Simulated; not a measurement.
Species: Pu IV. Configuration: [Rn] 5f5.

All-electron calculation, Dirac Kohn-Sham, PBEsol, spin-unpolarised, spherical densities, finite nucleus; open shells are shared between the two j in proportion to 2j + 1; Fermi nuclear charge, rms radius 5.7436 fm. Program: a radial shooting solver on a logarithmic mesh with Libxc functionals.

Energy parts (hartree):
part                       energy
total                 -29661.8501
kinetic                36697.3796
electron-nucleus      -76817.2035
Hartree                10948.0466
exchange-correlation    -490.0728

Orbitals (lengths in bohr, moments of r in powers of bohr; <r^-3> diverges for s and p1/2; r(90%) holds 90 % of the orbital's charge):
orbital     occ.  eigenvalue (hartree)      <r^2>   <1/r>  <r^-3>  r(90%)
1s1/2          2             -4478.511  0.0002467   127.2       -  0.0246
2s1/2          2             -844.1392   0.003619   32.34       -  0.0867
2p1/2          2             -815.6265   0.002478   32.34       -  0.0749
2p3/2          4             -659.1210   0.003640   23.36   38210  0.0889
3s1/2          2             -215.2787    0.02342   11.74       -   0.211
3p1/2          2             -202.0731    0.02097   11.66       -   0.203
3p3/2          4             -165.8122    0.02706   9.285    9564   0.229
3d3/2          4             -144.6752    0.02025   9.190    1706   0.204
3d5/2          6             -137.4022    0.02186   8.721    1296   0.211
4s1/2          2             -56.22690     0.1081   5.039       -   0.443
4p1/2          2             -50.19486     0.1074   4.933       -   0.445
4p3/2          4             -40.63449     0.1345   4.115    2553   0.497
4d3/2          4             -30.97431     0.1331   3.938   429.5   0.503
4d5/2          6             -29.22717     0.1416   3.773   317.3   0.519
4f5/2          6             -16.51405     0.1335   3.515   79.40   0.523
4f7/2          8             -16.05015     0.1376   3.453   74.09   0.530
5s1/2          2             -13.33071     0.4580   2.253       -   0.903
5p1/2          2             -10.94024     0.4947   2.143       -   0.944
5p3/2          4              -8.61079     0.6197   1.837   619.5    1.06
5d3/2          4              -5.09142     0.7758   1.616   87.02    1.20
5d5/2          6              -4.74397     0.8291   1.553   63.30    1.24
5f5/2    2.14286              -1.05853      1.977   1.036   7.563    2.04
5f7/2    2.85714              -1.01668      2.084   1.010   6.873    2.10
6s1/2          2              -2.75455      2.195  0.9528       -    1.99
6p1/2          2              -2.04853      2.708  0.8493       -    2.23
6p3/2          4              -1.65685      3.526  0.7261   100.4    2.54

The highest occupied level is 5f7/2 at -27.665 eV. The electron density at the nucleus is 7.347e+06 e/bohr^3.

Run time: the calculation behind this took 0.25 s (wall time) on one thread (processor not recorded).
